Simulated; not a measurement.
Pa27+, configuration [Kr] 4d10 4f14 5s2 5p2 (the NIST ground configuration). All-electron calculation, scalar-relativistic Kohn-Sham, PBE, spin-unpolarised, spherical densities, point nucleus. Program: a radial shooting solver on a logarithmic mesh with Libxc functionals.

Normalised radial functions P(r) = r R(r), r in bohr:

r	4f	5s
0.002327	0.0000	0.2525
0.002666	0.0000	0.2680
0.00303	0.0000	0.2817
0.003444	0.0000	0.2939
0.003946	0.0000	0.3045
0.004485	0.0000	0.3114
0.005097	0.0000	0.3144
0.005839	0.0001	0.3121
0.006637	0.0001	0.3035
0.007604	0.0001	0.2861
0.008642	0.0002	0.2606
0.009822	0.0003	0.2251
0.01125	0.0006	0.1752
0.01279	0.0009	0.1164
0.01465	0.0014	0.0415
0.01665	0.0022	-0.0393
0.01893	0.0035	-0.1277
0.02169	0.0056	-0.2251
0.02465	0.0087	-0.3136
0.02801	0.0134	-0.3910
0.03209	0.0210	-0.4502
0.03648	0.0316	-0.4730
0.04179	0.0484	-0.4507
0.0475	0.0715	-0.3776
0.05398	0.1040	-0.2513
0.06185	0.1526	-0.0645
0.07029	0.2152	0.1446
0.07989	0.2980	0.3589
0.09153	0.4120	0.5515
0.104	0.5464	0.6563
0.1192	0.7179	0.6441
0.1355	0.9030	0.4941
0.154	1.1033	0.2163
0.1764	1.3183	-0.1723
0.2005	1.5047	-0.5474
0.2297	1.6631	-0.8485
0.261	1.7537	-0.9467
0.2967	1.7713	-0.8099
0.3399	1.7021	-0.4116
0.3863	1.5579	0.1293
0.4391	1.3515	0.7122
0.503	1.0894	1.2303
0.5717	0.8308	1.5119
0.655	0.5737	1.5416
0.7444	0.3703	1.3461
0.8461	0.2163	1.0214
0.9694	0.1078	0.6522
1.102	0.0488	0.3663
1.252	0.0190	0.1745
1.435	0.0057	0.0649
1.63	0.0015	0.0207
1.868	0.0003	0.0048
2.123	0.0000	0.0009

4f: eigenvalue -1028.6 eV, 0 radial nodes, <r> = 0.350 bohr, 90 % of the charge inside 0.538 bohr. 5s: eigenvalue -920.78 eV, 4 radial nodes at r = 0.0157, 0.0644, 0.166, 0.375 bohr, <r> = 0.633 bohr, 90 % of the charge inside 0.882 bohr.

The calculation behind this needed 0.15 s of wall time on one thread (processor not recorded).
